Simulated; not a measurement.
Numerical settings for the berkelium ion Bk2+, [Rn] 5f9. All-electron calculation, Dirac Kohn-Sham, PBE, spin-unpolarised, spherical densities, point nucleus; open shells fill j = l - 1/2 first. Program: a radial shooting solver on a logarithmic mesh with Libxc functionals. The defaults (mesh step 0.008 in ln r, mesh end at 40 bohr or more with all orbitals vanishing there, Anderson mixing 0.5 over 9 steps, residual threshold near 1e-9 with the energy settled to 1e-9 hartree or 1e-11 of itself, here a cap of 50 iterations) give E = -32228.547 hartree and 5f7/2 at -16.560 eV in 15 iterations. Run on one thread of a shared host, so times are rough (Intel(R) Xeon(R) Platinum 8488C): 0.35 s of CPU time, 0.35 s wall, 15 iterations on 2587 mesh points. Changes against that run (0 stands for a change within the tolerance of the run):

| setting | iterations | converged | E (mhartree) | e(5f7/2) (meV) | CPU (s) |
|---|---|---|---|---|---|
| mesh step in ln r 0.05 | 15 | yes | +0.603 | -0.0801 | 0.09 |
| mesh step in ln r 0.12 | 4 | no | diverged | - | 0.02 |
| mesh step in ln r 0.005 | 15 | yes | 0 | 0 | 0.59 |
| mesh end (bohr) 1 | 14 | level above zero | +3.73e+05 | +5.01e+05 | 0.26 |
| mesh end (bohr) 12 | 15 | yes | 0 | 0 | 0.31 |
| residual threshold 1e-05 | 12 | yes | 0 | +0.119 | 0.28 |
| residual threshold 0.1 | 9 | yes | +0.0178 | -53 | 0.2 |
| mixing 2.5 | 17 | yes | 0 | 0 | 0.35 |
| linear mixing, mixing 0.2 | 50 | no | 0 | -0.101 | 0.72 |
| linear mixing, mixing 0.05 | 50 | no | +9.13 | -897 | 0.76 |
| mixing history 3 | 20 | yes | 0 | 0 | 0.27 |
| iteration cap 5 | 5 | no | +35.6 | -1.89e+03 | 0.11 |

Settled on a wrong energy, with an occupied level pushed above zero by the early mesh end: mesh end (bohr) 1 (+373 hartree). Apart from these: no run marked as converged misses the energy by more than 1 mhartree. A mesh that ends early acts as a hard wall.
